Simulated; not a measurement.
C2H6GeSi can be A, `C#C[SiH2][GeH3]`, or B, `C1=[CH][GeH2][SiH2]1`.

Calculated with an electronic-structure code (gas phase, PBE0-D4/def2-TZVP geometries, no zero-point term in ΔE). CBS: MP2 limit from def2 TZ/QZ plus the TZ coupled-cluster correction, frozen cores. DFT in def2-TZVPP. For Ge outer-core shells are correlated without core-valence functions, which leaves a few kJ/mol of doubt a bond. Scalar relativity is left out up to krypton.

A:

```xyz
10

C     1.357   -0.430    2.334
C     0.773   -0.677    1.308
Si   -0.118   -0.981   -0.253
Ge   -0.729    1.110   -1.211
H     1.874   -0.219    3.242
H     0.767   -1.738   -1.175
H    -1.327   -1.796    0.032
H    -1.635    1.891   -0.247
H     0.526    1.948   -1.500
H    -1.488    0.891   -2.531
```

B:

Z-matrix (Å, degrees):
```
Ge
C 1 1.968
Si 1 2.380 2 72.5
H 1 1.540 2 114.8 3 -116.6
H 1 1.540 2 114.8 3 116.6
C 2 1.345 1 105.3 3 -0.0
H 2 1.089 1 131.0 3 180.0
H 3 1.489 1 119.6 2 -111.7
H 3 1.489 1 119.6 2 111.8
H 6 1.089 2 123.0 1 -180.0
```

Q: Which isomer does CCSD(T)/CBS put lower? Give the gap. (Best estimate.)

A: the program gave: B, by 51.6 kJ/mol.

Q: Give E(B) − E(A) in kJ/mol with BLYP-D4, B2PLYP, CCSD(T)/def2-SVP, CCSD/def2-TZVPP, r2SCAN-D4, MP2/def2-TZVPP, ωB97M-V. (Best estimate.)

A: the program gave: BLYP-D4 -39.7, B2PLYP -41.8, CCSD(T)/def2-SVP -47.2, CCSD/def2-TZVPP -47.2, r2SCAN-D4 -56.9, MP2/def2-TZVPP -49.1, ωB97M-V -55.8. None reverses the order clearly.

Q: Does the order hold for the free energy at 298.15 K (harmonic terms from PBE0-D4)? (An estimate is asked.)

A: Computed: Yes: G(B) − G(A) = -31.7 kJ/mol.

Largest T1 diagnostic: 0.013.

From PBE to PBE0 (25 % exact exchange), in def2-TZVPP and without D4, E(B) − E(A) moves by −6.0 kJ/mol. The D4 term adds −5.2 kJ/mol with B3LYP and −2.4 kJ/mol with PBE0; it sums over pairs of atoms, weighted by their polarisabilities, and B3LYP, whose exchange is more repulsive, gets the larger term.

B3LYP here is the variant with VWN-RPA as its local correlation; programs differ in this.

Wall times of runs on species here (10 atoms): BLYP-D4/def2-TZVPP single point (2 runs), 1.3 to 2 s each; CCSD(T)/def2-SVP single point (2 runs), 3.2 to 4.7 s each; r2SCAN-D4/def2-TZVPP single point (2 runs), 2.8 to 7 s each; wB97M-V/def2-TZVPP single point (2 runs), 7 to 18 s each; PBE0-D4/def2-TZVP relaxation (2 runs), 14 to 28 s each; CCSD(T)/def2-TZVPP single point (2 runs), 59 s to 3.1 min each. They ran on 4 threads of Arm Neoverse N1 or Intel Xeon Platinum 8488C (where recorded). Some hosts were shared, and the program was a development build.
